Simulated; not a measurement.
All-electron atom: Pa in [Rn] 5f2 6d1 7s2. Method: scalar-relativistic Kohn-Sham, PW91, spin-unpolarised, spherical densities, point nucleus; computed with a radial shooting solver on a logarithmic mesh with Libxc functionals.

Normalised radial functions P(r) = r R(r), r in bohr:

r,6s,6d,7p
0.0007707,0.0539,0.0000,0.0003
0.0009117,0.0601,0.0000,0.0004
0.001078,0.0669,0.0000,0.0006
0.001266,0.0737,0.0000,0.0007
0.001497,0.0814,0.0000,0.0010
0.001771,0.0893,0.0000,0.0013
0.002095,0.0973,0.0000,0.0017
0.002478,0.1053,0.0001,0.0022
0.002932,0.1128,0.0001,0.0028
0.003468,0.1193,0.0002,0.0037
0.004102,0.1244,0.0003,0.0047
0.004853,0.1272,0.0004,0.0061
0.005695,0.1268,0.0006,0.0077
0.006736,0.1224,0.0009,0.0099
0.007969,0.1126,0.0014,0.0125
0.009427,0.0962,0.0022,0.0156
0.01115,0.0724,0.0033,0.0193
0.01319,0.0406,0.0050,0.0235
0.0156,0.0010,0.0075,0.0280
0.01846,-0.0447,0.0112,0.0326
0.02184,-0.0934,0.0164,0.0366
0.02562,-0.1374,0.0232,0.0394
0.03031,-0.1739,0.0327,0.0402
0.03586,-0.1912,0.0449,0.0376
0.04242,-0.1799,0.0599,0.0307
0.05018,-0.1329,0.0771,0.0188
0.05936,-0.0499,0.0946,0.0019
0.07021,0.0592,0.1096,-0.0182
0.08306,0.1712,0.1175,-0.0380
0.09825,0.2519,0.1128,-0.0521
0.1153,0.2658,0.0919,-0.0549
0.1364,0.1905,0.0500,-0.0423
0.1613,0.0285,-0.0098,-0.0135
0.1909,-0.1737,-0.0777,0.0252
0.2258,-0.3349,-0.1366,0.0609
0.2671,-0.3693,-0.1654,0.0779
0.3159,-0.2317,-0.1472,0.0643
0.3737,0.0450,-0.0770,0.0196
0.4421,0.3496,0.0319,-0.0422
0.5188,0.5318,0.1445,-0.0938
0.6137,0.5019,0.2349,-0.1154
0.726,0.2272,0.2624,-0.0885
0.8588,-0.2025,0.2091,-0.0172
1.016,-0.6306,0.0813,0.0748
1.202,-0.9141,-0.0935,0.1541
1.422,-0.9858,-0.2778,0.1910
1.682,-0.8676,-0.4359,0.1694
1.989,-0.6417,-0.5424,0.0907
2.334,-0.4127,-0.5870,-0.0221
2.762,-0.2205,-0.5793,-0.1566
3.267,-0.0988,-0.5297,-0.2836
3.864,-0.0366,-0.4536,-0.3826
4.571,-0.0109,-0.3626,-0.4377
5.407,-0.0025,-0.2676,-0.4410
6.397,-0.0004,-0.1813,-0.4005
7.567,-0.0001,-0.1143,-0.3369
8.951,0.0000,-0.0668,-0.2609
10.5,0.0000,-0.0345,-0.1747
12.43,0.0000,-0.0144,-0.0970
14.7,0.0000,-0.0051,-0.0479
17.39,0.0000,-0.0016,-0.0209
20.57,0.0000,-0.0004,-0.0079

6s: eigenvalue -45.732 eV, 5 radial nodes at r = 0.0157, 0.0643, 0.165, 0.365, 0.796 bohr, <r> = 1.51 bohr, 90 % of the charge inside 2.14 bohr. 6d: eigenvalue -2.405 eV, 3 radial nodes at r = 0.157, 0.422, 1.10 bohr, <r> = 3.34 bohr, 90 % of the charge inside 5.28 bohr. 7p (empty): eigenvalue -1.201 eV, 5 radial nodes at r = 0.0603, 0.172, 0.395, 0.887, 2.27 bohr, <r> = 6.21 bohr, 90 % of the charge inside 9.34 bohr.

The calculation behind this needed 0.24 s of wall time on one thread (processor not recorded).
